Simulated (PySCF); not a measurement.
Two-dimensional NMR puzzle

Compound of formula C4H10NPSi. Correlations simulated from computed shifts and the bond graph:

HSQC (one-bond C–H):
```
  δH     δC
6.78  150.2
6.10  139.9
5.81  139.9
5.50  122.8
5.50  122.8
```

COSY cross peaks (H two or three bonds apart, from the bond graph; peaks can be absent where the dihedral angle is near 90°):
```
  δH    δH
6.78  5.50
6.78  5.50
6.10  5.81
5.85  1.11
5.50  5.50
```

HMBC (two and three bonds, from the bond graph):
```
  δH                   δC
6.78  153.9, 139.9, 122.8
6.10         153.9, 150.2
5.85  153.9, 150.2, 139.9
5.81         153.9, 150.2
5.50         153.9, 150.2
5.50         153.9, 150.2
1.11                153.9
```

Carbons without hydrogens: δ 153.9.

Theory: coordinates at the GFN2-xTB level, GIAO PBE0/pcSseg-1 shieldings, in PySCF (no relativistic terms, one averaged value for each set of equivalent atoms, one conformer, gas phase).

Referencing at the same level of theory: TMS for ¹H (σ = 31.72 ppm), ¹³C (σ = 186.93 ppm).

Exchangeable hydrogens are left out of these lists.

Question: Work out the connectivity.

Answer: `C=CC(=C)[Si@@H](N)P`.

Numbering as in the mapped SMILES `[CH2:1]=[CH:2][C:3](=[CH2:4])[Si@@H:5]([NH2:6])[PH2:7]`; H(Xn) means a hydrogen on atom n. Ha(C4) is cis to C2; Ha(C1) is cis to C3; Hb(C4) is trans to C2; Hb(C1) is trans to C3.

- δC 153.9 is C3, a fully substituted alkene carbon.
- δC 150.2 is C2, an alkene CH (δH 6.78).
- δC 139.9 is C4, a terminal =CH2 carbon (δH 5.81, 6.10).
- δC 122.8 is C1, a terminal =CH2 carbon (δH 5.50).
- HMBC from δH 6.78 reaches the proton-free carbon C3.
- HMBC from δH 6.10 reaches the proton-free carbon C3.
- HMBC from δH 5.85 reaches the proton-free carbon C3.
- HMBC from δH 5.81 reaches the proton-free carbon C3.
- COSY links 6.78–5.50, 6.78–5.50, 6.10–5.81, 5.85–1.11, 5.50–5.50.

This is the structure that produced the data.

OH/NH shifts are gas-phase values; hydrogen bonding in solution moves them, usually downfield. Shifts are as computed. Against solution values, carbons near 30 ppm lie about +3 ppm off and those near 130 ppm about +5 ppm. Of 1309 compounds with measured shifts, 239 miss one by over three times the rms of a fit or turn the order of signals round; such compounds aren't used in these exercises.

Time and hardware: the PBE0/pcSseg-1 NMR shielding run behind this (17 atoms in its input) took 50 s of wall time on one thread of Arm Neoverse N1, with a peak memory of 0.83 GiB. The host was shared with other jobs, which can slow a run.
